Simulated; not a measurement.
## Which is lower?

The two ends of one reaction step of CH₁₆O₂Si₅, closed shell (PBE0-D4/def2-TZVP).

A:

```xyz
24
angstrom
Si -0.5621 -0.6971 -2.3067
O -2.9079 0.9826 -0.7279
C -2.4419 2.3026 -0.5834
H -2.2547 0.3913 -0.3399
O -0.4648 -0.5842 -0.6617
Si 0.7257 -0.6223 0.5004
Si 2.6666 -1.7023 -0.2618
Si 1.2969 1.5685 1.1170
Si -0.1045 -1.7607 2.3717
H 0.6228 -1.4573 -2.7922
H -1.8045 -1.4178 -2.6601
H -0.5464 0.6578 -2.9095
H -1.4629 2.4537 -1.0572
H -2.3694 2.6055 0.4686
H -3.1598 2.9585 -1.0772
H 2.3712 -3.0857 -0.7226
H 3.6095 -1.7673 0.8885
H 3.3169 -0.9527 -1.3704
H 2.4376 1.5146 2.0718
H 0.1542 2.2589 1.7744
H 1.7043 2.3567 -0.0785
H -0.3842 -3.1865 2.0518
H -1.3584 -1.1192 2.8517
H 0.9157 -1.6977 3.4537
```

B:

```csv
atom,x (Å),y (Å),z (Å)
Si1,-0.8673,1.0436,-2.8599
O2,-1.5844,0.7177,-1.4013
C3,-2.6282,1.5248,-0.8833
H4,-1.2316,-0.7058,-0.3518
O5,-0.9413,-1.3059,0.3557
Si6,0.5555,-0.9593,0.9692
Si7,2.2744,-2.0652,-0.1884
Si8,1.0423,1.3374,0.8547
Si9,0.6224,-1.6056,3.2180
H10,0.2267,0.0575,-2.9930
H11,-1.8605,0.8930,-3.9564
H12,-0.3489,2.4361,-2.8700
H13,-2.2995,2.5624,-0.7695
H14,-2.9024,1.1343,0.0970
H15,-3.5066,1.4947,-1.5352
H16,2.1651,-3.5455,-0.0707
H17,3.5924,-1.6454,0.3664
H18,2.2456,-1.7097,-1.6357
H19,2.2507,1.6366,1.6724
H20,-0.0894,2.1579,1.3726
H21,1.3197,1.7793,-0.5422
H22,0.2960,-3.0489,3.3759
H23,-0.3306,-0.8108,4.0410
H24,2.0001,-1.3731,3.7346
```

Basis: def2-TZVPP; cores frozen in the correlated methods. B3LYP uses VWN-RPA correlation.

(1) Which structure is lower at CCSD(T), and by how much? (To be estimated.)

(2) Do the other methods give the same order? (Judge from chemistry; the calculation decides.)

The T1 diagnostic stays at or below 0.014.

Results:

(1) By the calculation: A, by 0.43 kcal/mol (electronic energy, against the other); a gap this small isn't resolved in one triple-zeta basis. By their contacts, A is a complex of Si₅H₁₂O ([SiH3][O][Si]([SiH3])([SiH3])[SiH3]) + CH₄O ([CH3][OH]) and B is a complex of Si₄H₁₀O ([OH][Si]([SiH3])([SiH3])[SiH3]) + CH₆OSi ([CH3][O][SiH3]).

(2) Computed: Not all: SPW92, PBE-D4, BLYP-D4, r2SCAN-D4 give the other order.

```json
{"method": "SPW92", "E(B) − E(A) (kcal/mol)": "-1.96"}
{"method": "PBE-D4", "E(B) − E(A) (kcal/mol)": "-0.34"}
{"method": "BLYP-D4", "E(B) − E(A) (kcal/mol)": "-0.06"}
{"method": "r2SCAN-D4", "E(B) − E(A) (kcal/mol)": "-0.07"}
{"method": "B97M-V", "E(B) − E(A) (kcal/mol)": "0.04"}
{"method": "PBE0-D4", "E(B) − E(A) (kcal/mol)": "0.21"}
{"method": "B3LYP-D4", "E(B) − E(A) (kcal/mol)": "0.31"}
{"method": "r2SCAN0-D4", "E(B) − E(A) (kcal/mol)": "0.26"}
{"method": "BHLYP-D4", "E(B) − E(A) (kcal/mol)": "0.99"}
{"method": "CAM-B3LYP-D4", "E(B) − E(A) (kcal/mol)": "0.05"}
{"method": "wB97X-V", "E(B) − E(A) (kcal/mol)": "0.23"}
{"method": "wB97M-V", "E(B) − E(A) (kcal/mol)": "0.16"}
{"method": "B2PLYP", "E(B) − E(A) (kcal/mol)": "0.03"}
{"method": "PBE-QIDH", "E(B) − E(A) (kcal/mol)": "0.24"}
{"method": "RPA on PBE", "E(B) − E(A) (kcal/mol)": "0.61"}
{"method": "HF", "E(B) − E(A) (kcal/mol)": "1.61"}
{"method": "MP2", "E(B) − E(A) (kcal/mol)": "0.15"}
{"method": "CCSD", "E(B) − E(A) (kcal/mol)": "0.71"}
{"method": "CCSD(T)", "E(B) − E(A) (kcal/mol)": "0.43"}
```

Labels in which every atom is bracketed show which atoms are joined, not bond orders.

For scale, one of the runs: CCSD(T)/def2-TZVPP, 527 basis functions, launched by `dft run in.yaml --threads 4 --pin off --events-out ev --progress --plain --max-ram 41984MiB --backend cuda --devices 0, --max-vram 37GiB`. The run took 45 s on 4 CPU threads of an AMD EPYC 7R13 and a share of one NVIDIA H100 (shared host), with 2.5 GiB of host memory at its peak.
